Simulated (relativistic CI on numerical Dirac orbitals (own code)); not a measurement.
Calculated levels, Es18+

Computed by Dirac-Coulomb-Breit CI, KLI orbitals optimised for each configuration, QED by a radiative potential, unscaled Slater integrals (own radial code, finite nucleus).

Configuration list (outside the closed core [Xe] 4f14): 5d10 5f 6s2, 5d10 6s2 6p, 5d10 5f3, 5d10 5f2 6s, 5d10 5f 6s 6p, 5d10 6s 6p2, 5d10 5f2 6p, 5d10 5f 6s 6d, 5d10 6s2 5g, 5d10 6s2 6d, 5d9 5f2 6s2, 5d10 5f 6s 6f, 5d10 5f2 6d, 5d10 5f 6p2, 5d10 6p3, 5d10 5g 6p2, 5d10 6p2 6d, 5d10 5f 6d2, 5d10 6p 6d2, 5d10 5g 6d2, 5d10 6d3, 5d10 6s 6p 6d. Double excitations out of closed p, d and f shells are left out; levels of such configurations are missing from the list, as are those of other unlisted configurations, and high levels can miss mixing partners. Some configurations lack a partner that the ground configuration has and come out too high, among them 5d9 5f2 6s2.

The lowest level is 5d10 5f 6s2 2F°_5/2, with 99 % of that term; Hund's rules for 5d10 5f 6s2 give 2F° with J = 5/2, in agreement.

| No. | Configuration | Term | J | E (eV) | % | Lifetime (s) |
| --- | --- | --- | --- | --- | --- | --- |
| 1 | 5d10 5f 6s2 | 2F° | 5/2 | 0.0000 | 99 |  |
| 2 | 5d10 5f 6s2 | 2F° | 7/2 | 2.8104 | 99 | 7.44e-03 |
| 3 | 5d10 6s2 6p | 2P° | 1/2 | 6.2717 | 99 | 7.32e-02 |
| 4 | 5f2(3H) 6s | 4H | 7/2 | 21.3700 | 89 | 1.77e-06 |
| 5 | 5f2(3H) 6s | 4H | 9/2 | 22.1747 | 70 | 3.49e-07 |
| 6 | 5f2(3F) 6s | 4F | 3/2 | 22.6635 | 84 | 3.77e-08 |
| 7 | 5f2(3F) 6s | 4F | 5/2 | 23.2620 | 71 | 7.78e-08 |
| 8 | 5f2(3H) 6s | 4H | 11/2 | 24.1524 | 94 | 7.03e-03 |
| 9 | 5f2(3F) 6s | 4F | 9/2 | 24.6569 | 34 | 4.22e-08 |
| 10 | 5f2(3F) 6s | 4F | 7/2 | 24.6783 | 83 | 1.12e-07 |
| 11 | 5f2(3H) 6s | 2H | 9/2 | 25.7676 | 70 | 1.96e-07 |
| 12 | 5f2(3H) 6s | 4H | 13/2 | 25.8547 | 92 | 1.41e-02 |
| 13 | 5f2(1G) 6s | 2G | 7/2 | 25.9425 | 57 | 4.16e-08 |
| 14 | 5f2(3F) 6s | 2F | 5/2 | 26.1423 | 48 | 1.69e-08 |
| 15 | 5d10 5f 6s 6p | 4G | 5/2 | 26.8027 | 63 | 3.65e-09 |
| 16 | 5f2(3P) 6s | 4P | 1/2 | 26.8194 | 84 | 3.33e-08 |
| 17 | 5f2(3P) 6s | 4P | 3/2 | 27.6577 | 54 | 1.24e-08 |
| 18 | 5f2(3P) 6s | 4P | 5/2 | 27.7312 | 47 | 5.78e-08 |
| 19 | 5f2(3H) 6s | 2H | 11/2 | 27.8107 | 63 | 1.43e-02 |
| 20 | 5f2(1G) 6s | 2G | 9/2 | 27.9594 | 49 | 3.34e-08 |
| 21 | 5f2(3P) 6s | 4P | 3/2 | 28.4950 | 44 | 4.18e-09 |
| 22 | 5d10 5f 6s 6p | 4G | 7/2 | 28.9791 | 47 | 4.43e-10 |
| 23 | 5f2(1I) 6s | 2I | 13/2 | 29.3292 | 91 | 5.16e-03 |
| 24 | 5f2(3F) 6s | 2F | 7/2 | 29.4140 | 70 | 5.10e-09 |
| 25 | 5f2(1I) 6s | 2I | 11/2 | 29.7425 | 65 | 3.39e-03 |
| 26 | 5f2(3P) 6s | 4P | 5/2 | 29.8274 | 19 | 4.88e-10 |
| 27 | 5d10 5f 6s 6p | 4F | 3/2 | 30.0162 | 47 | 4.40e-10 |
| 28 | 5f2(3P) 6s | 2P | 1/2 | 30.2119 | 87 | 2.60e-08 |
| 29 | 5d10 5f 6s 6p | 4D | 7/2 | 30.4012 | 40 | 1.59e-09 |
| 30 | 5f2(1D) 6s | 2D | 5/2 | 30.9167 | 41 | 1.03e-09 |
| 31 | 5f2(3P) 6s | 2P | 3/2 | 32.1717 | 74 | 1.28e-08 |
| 32 | 5d10 5f 6s 6p | 4G | 9/2 | 32.5865 | 35 | 3.70e-10 |
| 33 | 5d10 5f 6s 6p | 2F | 5/2 | 33.2080 | 42 | 3.15e-10 |
| 34 | 5d10 5f 6s 6p | 2G | 7/2 | 33.5488 | 50 | 2.71e-10 |
| 35 | 5f2(1S) 6s | 2S | 1/2 | 35.0862 | 62 | 9.13e-10 |
| 36 | 5d10 6s2 6p | 2P° | 3/2 | 36.5467 | 99 | 6.75e-07 |
| 37 | 6s 6p2(3P) | 4P | 1/2 | 39.1587 | 48 | 1.51e-10 |
| 38 | 5d10 5f3 | 4I° | 9/2 | 45.0327 | 75 | 3.04e-08 |
| 39 | 5d10 5f3 | 4I° | 11/2 | 47.1762 | 92 | 6.91e-08 |
| 40 | 5d10 5f3 | 4F° | 3/2 | 47.3092 | 43 | 3.94e-09 |
| 41 | 5d10 5f3 | 2G° | 9/2 | 48.7372 | 34 | 1.18e-08 |
| 42 | 5d10 5f3 | 4I° | 13/2 | 48.7787 | 81 | 9.13e-08 |
| 43 | 5d10 5f3 | 4G° | 5/2 | 48.8224 | 40 | 7.57e-09 |
| 44 | 5d10 5f3 | 4S° | 3/2 | 49.2610 | 47 | 6.93e-09 |
| 45 | 5d10 5f3 | 4F° | 5/2 | 49.4999 | 49 | 4.61e-09 |

Energies count from the lowest computed level; ° marks odd parity; lifetimes are radiative, by E1, M1, E2, M2, E3 decay to levels of this space only. Percentages are summed over parent terms; the parents shown are those of the largest component, closed shells are left out there.

The mean weight of the leading LS term, summed over parents, in these 45 levels is 64 %, and that of the leading jj configuration (from the same eigenvectors) 83 %, so jj coupling describes them better and the LS labels are nominal.

At this charge transitions that keep the count of f electrons are usually good to a few per cent. Terms inside the open d or f shell come out 10 to 20 % too wide with unscaled integrals. Levels that differ in their count of f electrons can be misplaced by several ten thousand cm⁻¹, since the correlation energy of f electrons is missing or only estimated; rates across such gaps can be off by orders of magnitude.

LS names give the leading component of a level, which can be under half, so a name can repeat, a term be missing and a line seem to break the LS rules.

Time and hardware: the calculation behind this took 5.5 s of wall time on one thread of Intel Xeon Platinum 8259CL (Skylake/Cascade Lake). The host was shared with other jobs.
